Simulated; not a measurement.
Values are calculated unless marked as measured or tabulated.
All-electron atom: Ra in [Rn] 7s2. Level of theory: scalar-relativistic Kohn-Sham, LDA (Slater exchange, Perdew-Wang correlation), spin-polarised, spherical densities, finite nucleus; Fermi nuclear charge, rms radius 5.7211 fm; hard spherical wall at 7 bohr (a radial shooting solver on a logarithmic mesh with Libxc functionals).

Radial electron density D(r) = 4 pi r^2 rho(r):

```
   r/bohr * D(r) (the largest magnitude, 170, reaches the edge; | marks zero)
 0.002185 |              *
 0.002544 |                 *
 0.002961 |                    *
  0.00342 |                       *
 0.003982 |                           *
 0.004635 |                              *
 0.005353 |                                 *
 0.006232 |                                    *
 0.007255 |                                      *
 0.008378 |                                       *
 0.009754 |                                       *
  0.01136 |                                       *
  0.01311 |                                     *
  0.01527 |                                    *
  0.01777 |                                   *
  0.02053 |                                   *
  0.02389 |                                     *
  0.02782 |                                          *
  0.03213 |                                               *
   0.0374 |                                                   *
  0.04354 |                                                      *
  0.05028 |                                                     *
  0.05854 |                                                 *
  0.06815 |                                             *
  0.07933 |                                          *
  0.09162 |                                            *
   0.1067 |                                                 *
   0.1242 |                                                   *
   0.1434 |                                                 *
   0.1669 |                                         *
   0.1944 |                                 *
   0.2245 |                              *
   0.2613 |                                 *
   0.3042 |                                    *
   0.3513 |                                  *
    0.409 |                           *
   0.4761 |                   *
   0.5499 |             *
   0.6401 |           *
   0.7452 |          *
   0.8606 |        *
    1.002 |      *
    1.166 |    *
    1.347 |  *
    1.568 |  *
    1.826 | *
    2.125 | *
    2.454 |*
    2.857 |*
    3.326 *
    3.842 *
    4.472 *
    5.207 *
    6.013 *
```

D(r) has 4 maxima, at r = 0.00937, 0.0450, 0.125, 0.314 bohr, and minima at 0.0185, 0.0800, 0.224 bohr, inside which lie 1.85, 10.92, 30.14 electrons.

Cost: the run behind this took 0.32 s (wall time) on one thread (processor not recorded).
